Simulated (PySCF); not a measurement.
Z-matrix (Å, degrees):
```
C
N 1 1.2551
H 2 1.0230 1 110.75
C 1 1.4558 2 144.49 3 -179.94
H 4 1.0837 1 118.74 2 -73.80
H 4 1.0837 5 114.64 1 -148.73
C 1 1.4670 2 151.22 3 -0.07
H 7 1.0838 1 118.87 2 74.05
H 7 1.0838 8 114.59 1 149.20
```
Charge 0, spin multiplicity 1.

Task: Estimate the total energy, HOMO–LUMO gap and LUMO that B3LYP-D3(BJ)/def2-TZVP (PySCF) returns for this input.

Result: 
The total energy is -172.0856 Ha and the HOMO–LUMO gap comes out as 6.33 eV. The LUMO is -0.55 eV.
